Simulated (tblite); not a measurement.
Run record: tight-binding relaxation, `O=[C](C)[GeH2][C](=O)O`.

Computed with GFN2-xTB geometry optimisation, gas phase (tblite 0.8.0). Start geometry: from a force field or distance geometry. A driver script takes a list of jobs; this job's settings line and coordinates (Å) are shown.

Command:
```bash
OMP_NUM_THREADS=1 python probes_run.py task.json out
```

Input:
```
{"job": {"kind": "relax", "xc": "GFN2-xTB", "basis": "xTB"}, "charge": 0, "multiplicity": 1}
C     -1.696200     0.659000     0.440400
C     -1.361400    -0.543600    -0.359500
O     -2.248200    -1.213900    -0.836600
Ge     0.491800    -1.061000    -0.609200
C      1.576300     0.224900     0.307500
O      1.292400     0.583900     1.483300
O      2.661100     0.746600    -0.394600
H     -1.698500     1.517600    -0.268800
H     -1.014100     0.833500     1.294600
H     -2.742400     0.488800     0.810600
H      0.722100    -2.435800     0.079300
H      0.801400    -1.228000    -2.086300
H      3.211400     1.428500     0.121500
```

Output:
```
step      E/eV     max force
  0    -640.94131    4.249
  1    -641.19036    4.207
  2    -641.31199    0.709
  3    -641.32909    0.429
  4    -641.36415    0.495
  5    -641.37796    0.495
  6    -641.39177    0.407
  7    -641.39892    0.232
  8    -641.40449    0.243
  9    -641.40873    0.175
... (131 lines left out)
141    -641.50829    0.079
142    -641.50860    0.068
143    -641.50888    0.077
144    -641.50914    0.048
145    -641.50936    0.035
146    -641.50965    0.039
147    -641.50987    0.035
148    -641.50998    0.020
149    -641.51001    0.017
150    -641.51003    0.009
```

«max force» is the largest atomic force in eV/Å.

Task: From which step on does the largest force stay under 0.1 eV/Å, and how much energy is left to gain from there?

Result: From step 133 (0.083 eV/Å), 3.7 meV above the end.

Summary of the converged run: energy lowered by 13.1 kcal/mol over 150 steps; largest atomic force 0.009 eV/Å at the end.

Task: Give the final coordinates.

Result: 0.871 Å rms from the input after alignment:
```
atom  x, y, z in Å
C1    -1.9242    0.3133    0.6859
C2    -1.3861   -0.2950   -0.5647
O3    -1.9581   -0.3304   -1.6192
Ge4    0.4943   -1.0223   -0.3876
C5     1.6835    0.5140    0.0579
O6     1.4556    1.3591    0.8808
O7     2.7678    0.5096   -0.7092
H8    -1.2007    1.0437    1.0513
H9    -2.0108   -0.4661    1.4427
H10   -2.8916    0.7826    0.5214
H11    0.6018   -1.9848    0.7689
H12    1.0141   -1.6915   -1.6262
H13    3.3500    1.2684   -0.5196
```

Task: How long does this job take on one thread of an Arm Neoverse N1, on a shared host?

Result: About 1.4 s.
Labels such as C1 count atoms from 1, the log's own numbers from 0.
